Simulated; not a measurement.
Values are calculated unless marked as measured or tabulated.
Isoelectronic series with 15 electrons, all held in the configuration [Ne] 3s2 3p3, which need not be the ground one along the series. Level of theory: scalar-relativistic Kohn-Sham, PBEsol, spin-unpolarised, spherical densities, point nucleus (a radial shooting solver on a logarithmic mesh with Libxc functionals). Total energies (hartree) and mean radii <r> (bohr) (* marks an orbital that is empty in some or all of the ions):

ion,E (hartree),4p*,4s*,3d*,3p,3s,2p
Fr72+,-17714.1249,0.2853,0.2801,0.1328,0.1497,0.1497,0.05645
Ra73+,-18187.6717,0.2813,0.2758,0.1311,0.1476,0.1473,0.05567
Ac74+,-18669.8078,0.2774,0.2717,0.1293,0.1455,0.1450,0.05491
Th75+,-19160.7028,0.2736,0.2676,0.1276,0.1435,0.1428,0.05416
Pa76+,-19660.5352,0.2699,0.2636,0.1260,0.1416,0.1406,0.05343
U77+,-20169.4924,0.2663,0.2596,0.1244,0.1397,0.1384,0.05272
Np78+,-20687.7716,0.2628,0.2558,0.1228,0.1378,0.1363,0.05202
Pu79+,-21215.5805,0.2593,0.2520,0.1213,0.1360,0.1342,0.05134
Am80+,-21753.1385,0.2559,0.2483,0.1198,0.1342,0.1322,0.05067
Cm81+,-22300.6769,0.2526,0.2447,0.1183,0.1325,0.1301,0.05002
Bk82+,-22858.4405,0.2494,0.2411,0.1169,0.1308,0.1282,0.04937
Cf83+,-23426.6885,0.2462,0.2376,0.1154,0.1291,0.1262,0.04874
Es84+,-24005.6959,0.2431,0.2342,0.1141,0.1275,0.1243,0.04813
Fm85+,-24595.7547,0.2401,0.2308,0.1127,0.1259,0.1224,0.04752
Md86+,-25197.1755,0.2371,0.2275,0.1114,0.1243,0.1206,0.04693
No87+,-25810.2895,0.2342,0.2242,0.1101,0.1228,0.1187,0.04635
Lr88+,-26435.4503,0.2314,0.2210,0.1089,0.1213,0.1169,0.04577
Rf89+,-27073.0362,0.2286,0.2179,0.1076,0.1198,0.1152,0.04521
Db90+,-27723.4529,0.2258,0.2147,0.1064,0.1183,0.1134,0.04466
Sg91+,-28387.1362,0.2232,0.2117,0.1052,0.1169,0.1117,0.04412
Bh92+,-29064.5555,0.2205,0.2086,0.1041,0.1155,0.1100,0.04359
Hs93+,-29756.2178,0.2179,0.2056,0.1029,0.1142,0.1083,0.04307

Cost: 22 timed runs behind this took 0.1 to 0.11 s of wall time each (median 0.11 s), on one thread (processor not recorded).
